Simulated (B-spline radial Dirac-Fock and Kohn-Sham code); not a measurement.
**Hs: non-radiative channels of the N1 vacancy**

System: atomic hassium, [Rn] 5f14 6d6 7s2 (predicted ground configuration).

These are calculated numbers from a radial B-spline solver; the model is independent-particle radiative and Coulomb Auger rates from relativistic LDA hole-state orbitals, with Dirac-Fock energies. Kinetic energies are configuration averages from the vacuum level; the two-hole energies are estimated from single-hole states.

```csv
transition,kinetic energy (eV),width (meV),share (%)
N1-N3O1,133.6,691,4.7
N1-N2O6,164.0,1630,11.1
N1-N2O7,168.6,1740,11.9
N1-N3O2,236.5,912,6.2
N1-N3O3,402.7,523,3.6
N1-N4O1,495.1,357,2.4
N1-N3O4,554.2,382,2.6
N1-N3O5,579.0,473,3.2
N1-N5O1,595.2,485,3.3
N1-N3O7,763.7,292,2.0
N1-N6N7,880.8,341,2.3
N1-N7N7,910.7,305,2.1
N1-N6O1,1072.0,429,2.9
N1-N7O1,1100.2,548,3.7
N1-N6O3,1340.9,359,2.5
N1-N7O3,1369.2,337,2.3
```

Coster-Kronig rates are the weakest part of this model and often come out 1.5 to 2.5 times too large. The listed channels hold 67 % of the non-radiative rate. Summed by principal shells, of 14.6 eV in all: NNO 73.9 %, NNP 12.1 %, NNN 7.9 %, NOO 4.5 %, NOP 0.9 %, NNQ 0.5 %.
